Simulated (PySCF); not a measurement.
NICS in rings of unrelated molecules.

Probes without a nucleus sit at each ring's centroid and 1 Å off its mean plane on both sides; NICS is minus the shielding there, NICSzz its component along the normal. Level: GIAO PBE0/pcSseg-1 (PySCF, non-relativistic, gas phase) on the GFN2-xTB geometries, one conformer each. Atom numbers follow the mapped SMILES.

Question: Order these rings by mean NICS(1)zz, lowest (most negative) first (ppm).
A. ring N4–C5–N6–C7–C8 in `[CH3:1][NH:2][SiH2:3][n:4]1[cH:5][n:6][cH:7][c:8]1[CH2:9][F:10]`
B. ring N4–C5–C7–N8–C9 in `[CH3:1][NH:2][SiH2:3][n:4]1[c:5]([F:6])[cH:7][n:8][c:9]1[CH3:10]`
C. ring C1–C2–C3–C4–C11–C12 in `[cH:1]1[cH:2][cH:3][c:4](-[c:5]2[cH:6][cH:7][cH:8][n:9][n:10]2)[cH:11][cH:12]1`
D. ring N2–C3–C4–C5–N6 in `[CH3:1][N:2]1[CH2:3][CH2:4][CH2:5][N:6]1[SiH:7]([CH3:8])[CH3:9]`
E. ring N4–N5–C6–C7–C8 in `[CH3:1][CH:2]([CH3:3])[N:4]1[NH:5][CH2:6][CH2:7][C@H:8]1[SiH3:9]`
F. ring N4–C5–C6–C7–C8–C9 in `[CH3:1][N:2]([SiH3:3])[N:4]1[CH2:5][CH2:6][CH2:7][CH2:8][CH2:9]1`
G. ring Si5–C8–Si9–C10 in `[CH:1]#[C:2][CH2:3][CH2:4][Si:5]1([CH2:6][F:7])[CH2:8][SiH2:9][CH2:10]1`

Answer: A (-29.1), C (-25.6), B (-24.4), D (-9.1), E (-7.6), F (2.1), G (5.5).

| SMILES | ring | NICS(0) | NICS(1) | NICS(1)zz | HOMA | rms pucker (Å) | ring atoms with four or more neighbours |
| --- | --- | --- | --- | --- | --- | --- | --- |
| CN[SiH2]n1cncc1CF | 5-membered ring with 2 N; formal bonds all aromatic | -11.5 | -10.9 | -29.1 | 0.89 | 0.00 | 0 |
| c1ccc(-c2cccnn2)cc1 | 6-membered carbocycle; formal bonds all aromatic | -6.8 | -10.2 | -25.6 | 0.99 | 0.00 | 0 |
| CN[SiH2]n1c(F)cnc1C | 5-membered ring with 2 N; formal bonds all aromatic | -12.2 | -9.6 | -24.4 | 0.86 | 0.00 | 0 |
| CN1CCCN1[SiH](C)C | 5-membered ring with 2 N; formal bonds all single | -8.1 | -4.0 | -9.1 | – | 0.15 | 3 |
| CC(C)N1NCC[C@H]1[SiH3] | 5-membered ring with 2 N; formal bonds all single | -9.0 | -4.4 | -7.6 | – | 0.15 | 3 |
| CN([SiH3])N1CCCCC1 | 6-membered ring with N; formal bonds all single | -4.6 | -3.0 | 2.1 | – | 0.25 | 5 |
| C#CCC[Si]1(CF)C[SiH2]C1 | 4-membered ring with 2 Si; formal bonds all single | 0.5 | -1.0 | 5.5 | – | 0.01 | 4 |

NICS(0) gives another order. The isotropic NICS(1) gives another order. HOMA uses Krygowski's 1993 parameters; it is left out where a ring has a four-coordinate atom, a triple bond, no multiple bond or a kind of bond without parameters. NICS(1) and NICS(1)zz are means over the two faces.

Run times: 7 timed runs behind this (PBE0/pcSseg-1 NMR shielding; inputs of 20 to 25 atoms) took 45 s to 2.2 min of wall time each (median 58 s), on one thread of various Arm Neoverse and Intel Xeon processors (where recorded). Some hosts were shared with other jobs, which can slow a run.
